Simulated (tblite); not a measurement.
Species: C6H8NO (doublet state).
SMILES with atom numbers: `[CH3:1][CH:2][C@@H:3]1[CH:4]=[C:5]1[NH:6][CH:7]=[O:8]` (hydrogens: H9, H10, H11 on C1; H12 on C2; H13 on C3; H14 on C4; H15 on N6; H16 on C7)
Bond orders are those of one Lewis drawing.

Computed with GFN2-xTB (tblite), gas phase: L-BFGS steps from a force-field or distance-geometry start until the largest atomic force falls under 0.01 eV/Å.

Geometry at step 70:
```
atom  x, y, z in Å
C1     -2.5112    1.1236   -0.8727
C2     -1.5619    0.4300    0.0307
C3     -0.5441   -0.4773   -0.4279
C4      0.0168   -1.5552    0.5030
C5      0.8003   -0.5387    0.3182
N6      1.9632    0.1571    0.5062
C7      3.2131   -0.3960    0.4396
O8      3.4602   -1.5541    0.2421
H9     -2.0082    1.5600   -1.7399
H10    -3.2382    0.4046   -1.2602
H11    -3.0639    1.8950   -0.3377
H12    -1.6572    0.5809    1.0993
H13    -0.5594   -0.6827   -1.5000
H14    -0.2054   -2.4729    0.9943
H15     1.8865    1.1649    0.4960
H16     4.0019    0.3698    0.5748
```

**Question.** What forces act on the atoms?

**Answer.** 
| atom | Fx (eV/Å) | Fy (eV/Å) | Fz (eV/Å) |
| --- | --- | --- | --- |
| C1 | -0.031 | -0.146 | 0.039 |
| C2 | 0.102 | 0.092 | 0.291 |
| C3 | -0.111 | 0.090 | 0.044 |
| C4 | -0.016 | -0.086 | 0.013 |
| C5 | 0.018 | -0.036 | -0.132 |
| N6 | 0.106 | -0.004 | -0.042 |
| C7 | -0.022 | 0.031 | -0.033 |
| O8 | -0.049 | -0.104 | 0.081 |
| H9 | -0.004 | -0.003 | 0.083 |
| H10 | -0.114 | 0.008 | -0.110 |
| H11 | 0.102 | -0.017 | -0.088 |
| H12 | 0.020 | -0.018 | -0.166 |
| H13 | 0.086 | 0.061 | 0.103 |
| H14 | 0.045 | 0.063 | -0.076 |
| H15 | -0.024 | 0.035 | -0.006 |
| H16 | -0.109 | 0.034 | -0.001 |

The largest, 0.32 eV/Å, acts on C2; the rms over all components is 0.084 eV/Å. The forces sum to zero within rounding, as they must for an isolated molecule in no field.

**Question.** Give the force on C2 in Eh/bohr and in nN.

**Answer.** 0.322 eV/Å ÷ 51.422 = 0.00626 Eh/bohr, and 0.322 eV/Å × 1.602 = 0.52 nN.

**Question.** How far is this geometry from the end of the optimisation?

**Answer.** 0.113 eV above it, and 0.544 Å rms away after alignment. The bonds farthest from their final lengths, with half the difference of the two atoms' forces along the bond (positive lengthens):

```
  bond  now (Å)  final (Å)  force along bond (eV/Å)
 C3–C5    1.539      1.517                    +0.02
 C3–C4    1.531      1.539                    +0.07
 C1–H9    1.093      1.088                    +0.02
C2–H12    1.083      1.078                    -0.23
C1–H11    1.089      1.094                    -0.02
 C5–N6    1.368      1.364                    +0.05
```

The angle farthest from its final value is C2–C1–H10, 109.5° against 111.2°.

What follows is the cost of the whole relaxation. On one thread, Arm Neoverse V2 (aarch64), no GPU, on a shared host, this took 0.88 s wall.
